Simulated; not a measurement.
Reactions of CH3BF2, SMILES `CB(F)F`.

Calculated with an electronic-structure code (gas phase, PBE0-D4/def2-TZVP geometries, no zero-point term in ΔE). CBS: MP2 limit from def2 TZ/QZ plus the TZ coupled-cluster correction, frozen cores. This one scheme is used for every species. Double bonds are as drawn, so ΔE can hold a change between cis and trans. For Br outer-core shells are correlated without core-valence functions, which leaves a few kJ/mol of doubt a bond. Scalar relativity is left out up to krypton. One conformer a species, not always the lowest.

(1) Order these by ΔE at CCSD(T)/CBS, lowest first. (An estimate is asked.)
A. `CB(F)F` + `[SiH3]N[SiH]1CO1` → `FB(F)N[SiH3]` + `C[SiH]1CO1`
B. `CB(F)F` + `CC(=N)C(N)F` → `CB(F)C(N)F` + `CC(=N)F`
C. `CB(F)F` + `CNC` → `CN(C)B(F)F` + CH₄
D. `CB(F)F` + `C=C(F)[SiH2][AlH2]` → `CB(F)[SiH2][AlH2]` + `C=C(F)F`
E. `CB(F)F` + CH₃SH → `CSC` + `FBF`
F. `CB(F)F` + H₂ → `FBF` + CH₄
G. `CB(F)F` + `C=CCC(C)C` → `C=CCB(F)F` + `CC(C)C`
H. `CB(F)F` + `C/C(F)=C/Br` → `FB(F)Br` + `C/C=C(/C)F`

Largest T1 diagnostic: 0.014, for `CB(F)[SiH2][AlH2]`.

Answers

(1) C (-27.6 kcal/mol), H (-18.2 kcal/mol), A (-5.7 kcal/mol), F (-3.3 kcal/mol), G (+1.8 kcal/mol), E (+13.5 kcal/mol), B (+46.0 kcal/mol), D (+55.5 kcal/mol).

Wall-clock times of runs on species here: PBE0-D4/def2-TZVP vibrational analysis (16 runs), 0.15 s to 3.2 min each. They ran on 2 to 4 threads of various AMD EPYC, Arm Neoverse and Intel Xeon processors (where recorded). Some shared hosts; development build.
